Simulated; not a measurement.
Reactions of CH$_{6}$ClFSi$_{2}$, SMILES `C[SiH](F)[SiH2]Cl`.

Isolated molecules relaxed with PBE0-D4/def2-TZVP; ΔE leaves out vibrations. CCSD(T)/CBS adds triple-zeta CCSD(T) − MP2 to the extrapolated MP2 energy (def2 sets, frozen cores). This one scheme is used for every species, atoms too. Functionals use def2-TZVPP. No spin–orbit coupling; open shells (•) take unrestricted orbitals. Spin–orbit coupling would lower the free atoms: a little for C, Cl, F, Si. Bonds to Ge are less sure, by a few kJ/mol each and by 10 to 20 or more in all where they break to atoms, as the def2 sets lack core-valence functions. Scalar relativity is left out up to krypton. Each species was taken in one conformer, which may not be the lowest.

```json
{"reaction": "`C[SiH](F)[SiH2]Cl` + `N[SiH3]` → `C[SiH](F)N[SiH3]` + `[SiH3]Cl`", "CCSD(T)/CBS(def2) (kcal/mol)": "-22.2"}
{"reaction": "`C[SiH](F)[SiH2]Cl` + `[OH][GeH]` → `O[SiH](F)[SiH2]Cl` + `[CH3][GeH]`", "CCSD(T)/CBS(def2) (kcal/mol)": "-1.2"}
{"reaction": "`C[SiH](F)[SiH2]Cl` → `C[SiH2]Cl` + `F[SiH]`", "CCSD(T)/CBS(def2) (kcal/mol)": "?"}
{"reaction": "`C[SiH](F)[SiH2]Cl` → `[CH3]`• + `F[SiH][SiH2]Cl`•", "CCSD(T)/CBS(def2) (kcal/mol)": "95.5"}
{"reaction": "`C[SiH](F)[SiH2]Cl` → `F[SiH](Cl)C[SiH3]`", "CCSD(T)/CBS(def2) (kcal/mol)": "-7.1"}
{"reaction": "`C[SiH](F)[SiH2]Cl` → C• + Cl• + F• + 6 H• + 2 Si•", "CCSD(T)/CBS(def2) (kcal/mol)": "913.3"}
{"reaction": "`C[SiH](F)[SiH2]Cl` + CH₄ → `C[SiH2][SiH](C)F` + HCl", "CCSD(T)/CBS(def2) (kcal/mol)": "24.1"}
{"reaction": "`C[SiH](F)[SiH2]Cl` + `O[SiH2]S` → `O[SiH2]S[SiH2]Cl` + `C[SiH2]F`", "CCSD(T)/CBS(def2) (kcal/mol)": "-19.0"}
{"reaction": "`C[SiH](F)[SiH2]Cl` + SiH₄ → `F[SiH]([SiH3])[SiH2]Cl` + CH₄", "CCSD(T)/CBS(def2) (kcal/mol)": "?"}
{"reaction": "`C[SiH](F)[SiH2]Cl` + H₂S → `C[SiH](F)S` + `[SiH3]Cl`", "CCSD(T)/CBS(def2) (kcal/mol)": "?"}
```

Fill in the missing values. (An estimate is asked.)

The calculation gave: `C[SiH](F)[SiH2]Cl` → `C[SiH2]Cl` + `F[SiH]`: +46.3 kcal/mol; `C[SiH](F)[SiH2]Cl` + SiH₄ → `F[SiH]([SiH3])[SiH2]Cl` + CH₄: +1.0 kcal/mol; `C[SiH](F)[SiH2]Cl` + H₂S → `C[SiH](F)S` + `[SiH3]Cl`: -18.5 kcal/mol.

Largest T1 diagnostic: 0.016, for `[OH][GeH]`.

Wall times of runs on species here (2 to 14 atoms): PBE0-D4/def2-TZVPP single point (22 runs), 0.2 to 9 s each on 2 to 4 threads; PBE0-D4/def2-TZVP relaxation (22 runs), 0.6 to 85 s each on 2 to 4 threads, plus one NVIDIA H100 GPU for one of the runs; CCSD(T)/def2-TZVPP single point (22 runs), 0.25 s to 5 min each on 2 to 4 threads, plus one NVIDIA H100 GPU for 2 of the runs; PBE0-D4/def2-TZVP vibrational analysis (18 runs), 1.5 s to 4.7 min each on 2 to 4 threads. They ran on various AMD EPYC, Arm Neoverse and Intel Xeon processors (where recorded). Some hosts and some GPUs were shared with other jobs. The program was a development build.
